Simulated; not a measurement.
Question: Es VI, 94 electrons, occupied as [Rn] 5f8. Method: Dirac Kohn-Sham, BLYP, spin-unpolarised, spherical densities, finite nucleus; open shells fill j = l - 1/2 first; Fermi nuclear charge, rms radius 5.85 fm (estimated from 0.836 A^(1/3) + 0.57 fm); computed with a radial shooting solver on a logarithmic mesh with Libxc functionals.

Spin-orbit splittings of the eigenvalues, e(l+1/2) - e(l-1/2), with zeta = 2 splitting/(2l+1) and mean radii in bohr:

shell  occ.  splitting (eV)  zeta (eV)  <r> j=l-1/2  <r> j=l+1/2
2p        6            5550       3700      0.04024      0.05148
3p        6            1303      868.8       0.1229       0.1430
3d       10           252.3      100.9       0.1227       0.1285
4p        6           352.2      234.8       0.2808       0.3193
4d       10           62.89      25.15       0.3132       0.3243
4f       14           17.36      4.960       0.3075       0.3128
5p        6               ?          ?       0.5953       0.6753
5d       10           13.62      5.450       0.7374       0.7641
5f        8           2.130     0.6086        1.011        1.034
6p        6           16.82      11.22        1.344        1.548

Estimate the 5p splitting.

Answer: 90.88 eV (zeta = 60.59 eV).

The calculation behind this took 0.15 s of wall time on one thread (processor not recorded).
